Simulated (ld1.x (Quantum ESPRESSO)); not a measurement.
**Before and after: TM potential for Fm**

ld1.x (Quantum ESPRESSO) 7.5 input, shortened:

```
&input
   title='Fm', zed=100., rel=1, dft='PBE', iswitch=3,
   config='[Rn] 5f12 6d0 7s1 7p0'
 /
 &inputp
   pseudotype=2, tm=.true., lloc=1,
   nlcc=.true., new_core_ps=.true.
 /
4
7S  1  0   1.00   0.00  2.60  2.60  0.0
6D  3  2   0.00   0.00  3.35  3.35  0.0
5F  4  3  12.00   0.00  0.90  0.90  0.0
7P  2  1   0.00   0.00  4.20  4.20  0.0
 &test
   configts(1)='5f12 6d0 7s1 7p0'
 /
```

Change: core [Xe] 4f14 5d10, valence charge 22; reference 5f12 6s2 6p6 6d0.5 7s1.5 7p0; waves now 6s (bound): rc 2.10 bohr; 6p (bound): rc 2.15 bohr; 6d (bound): rc 2.95 bohr; 5f (bound): rc 1.30 bohr; local potential all-electron potential smoothed inside 2.90 bohr (lloc = -2); core correction none.

Cutoffs: the cutoffs (Ry, on a coarse ladder) from which the occupation-weighted sum of valence levels, in a spherical-Bessel basis at the reference potential, stays within 10 and 1 mRy of its value at 400 Ry; they do not see the model core or the augmentation charge, which bear on the density cutoff. Errors are all-electron minus pseudo energies relative to the spin-unpolarised reference configuration.

Question: What does the change do?

Answer: The miss of the reference levels goes from 0.01 to 0.54 eV; the number of tests that count goes from 6 to 7; neither file shows a bound ghost at the reference potential, the only one tested. Several settings change at once here, so the effects cannot be laid on one of them.

```csv
quantity,base,changed
"cutoff, loose",260 Ry,160 Ry
"cutoff, tight",over 300 Ry,260 Ry
bound ghosts,none,none
"largest miss of a reference level, eV",0.01,0.54
"tests counted (converged, no solver errors)",6 of 7,7 of 7
```

Base: Tests not counted: 5f10 6d0 7s0 7p0 (solver errors, printed error -6.5 eV). These tests converged, but a pseudo level misses the all-electron one widely, so the file describes the atom poorly there or has found another state: 5f11 6d0 7s0 7p0: 5f by 3.3 eV (a node warning on the way); 5f11 6d1 7s2 7p0: 5f by 2.1 eV; 5f11 6d1 7s1 7p0: 5f by 2.2 eV. Changed file: The 7s level has no wave, so the channel is fitted at the deeper level alone: the likely source of the large errors.

Timing: of two timed runs behind this, the shorter took 6.2 s of wall time and the longer 9.4 s, on one thread (processor not recorded).
